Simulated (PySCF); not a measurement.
Species: C2H3BF3P.
Structure used (PBE0-D3(BJ)/def2-SVP), in Å, numbered top down from 1:
```xyz
10
C2H3BF3P angstrom
F     -2.7002    1.4569   -0.0931
C     -1.8142    0.5671   -0.4250
F     -2.2061   -0.1464   -1.4376
C     -0.6299    0.4059    0.2063
F     -0.4123    1.2456    1.2355
B      0.4182   -0.6221   -0.2080
P      1.9646   -0.8888    0.8261
H      0.1822   -1.3628   -1.1281
H      2.3151    0.4385    1.1910
H      2.9327   -1.1146   -0.1878
```

Computed with PBE0-D3(BJ)/def2-SVP geometry optimisation, gas phase (PySCF).

Take the most abundant isotopes and a rigid rotor. The values belong to one conformer with, in the numbering `[F:1][C:2]([F:3])=[C:4]([F:5])[BH:6][PH2:7]`, C2–C4–B6–P7 -174°, C4–B6–P7–H -41° and -143°.

(1) What are A, B and C (MHz)?

(2) What kind of rotor is it?

(3) Is it planar, by Δ = Ic − Ia − Ib?

(4) Where do the levels up to J = 2 lie, in cm⁻¹?

(5) Which lines would a microwave search look for?

## Answers

(1) Ia = 106.42, Ib = 478.31, Ic = 581.83 u·Å²; 505379 MHz·u·Å²/I gives A = 4749, B = 1057, C = 868.6 MHz.

(2) A near-prolate asymmetric top; Ray's κ = -0.903.

(3) Not planar: Δ = Ic − Ia − Ib = -2.90 u·Å². For a rigid frame Δ = −2 Σ m c², so Σ m c² = 1.45 u·Å² lies off the ab plane: 1.21 from hydrogen and 0.25 from heavier atoms. The atom farthest from that plane is 0.83 Å away.

(4) Above 0(0,0):
J = 1: 1(0,1) 0.0642, 1(1,1) 0.1874, 1(1,0) 0.1936
J = 2: 2(0,2) 0.1924, 2(1,2) 0.3095, 2(1,1) 0.3284, 2(2,1) 0.6978, 2(2,0) 0.6981
Those of J = 1 are B + C, A + C and A + B.

(5) The dipole components are |μa| = 0.28 D, |μb| = 0.65 D, |μc| = 0.78 D. Intensities carry the squares of the components, which stand as 0.13 : 0.70 : 1.00 (a : b : c). Some of the stronger lines:

```tsv
type	branch	J(Ka,Kc)	MHz	lower level (cm⁻¹)
a	R	2(1,2) ← 1(1,1)	3662	0.187
c	Q	1(1,1) ← 1(0,1)	3692	0.064
b	Q	1(1,0) ← 1(0,1)	3880	0.064
b	Q	2(1,1) ← 2(0,2)	4075	0.192
b	R	4(0,4) ← 3(1,3)	4379	0.493
a	R	3(1,3) ← 2(1,2)	5489	0.310
b	R	1(1,1) ← 0(0,0)	5617	0.000
a	R	3(2,2) ← 2(2,1)	5776	0.698
c	R	1(1,0) ← 0(0,0)	5805	0.000
b	R	2(1,2) ← 1(0,1)	7355	0.064
a	R	4(0,4) ← 3(0,3)	7631	0.384
a	R	4(2,2) ← 3(2,1)	7765	0.892
b	Q	3(2,2) ← 3(1,3)	11927	0.493
b	R	4(2,3) ← 3(1,2)	18494	0.530
c	R	3(3,1) ← 2(2,1)	24711	0.698
b	Q	4(4,1) ← 4(3,2)	26491	1.779
b	R	4(3,2) ← 3(2,1)	26614	0.892
b	R	4(4,1) ← 3(3,0)	34205	1.522
c	R	4(4,1) ← 3(3,1)	34205	1.522
```

Stationary, but not proved a minimum. No vibrational averaging or centrifugal distortion is included, and the geometry carries the error of its method. Quadrupole hyperfine structure (11B) is left out.

The PBE0-D3(BJ)/def2-SVP geometry optimisation behind this (10 atoms in its input) took 47 s of wall time on one thread of Arm Neoverse V1, with a peak memory of 0.5 GiB. The host was shared, so the time is rough.
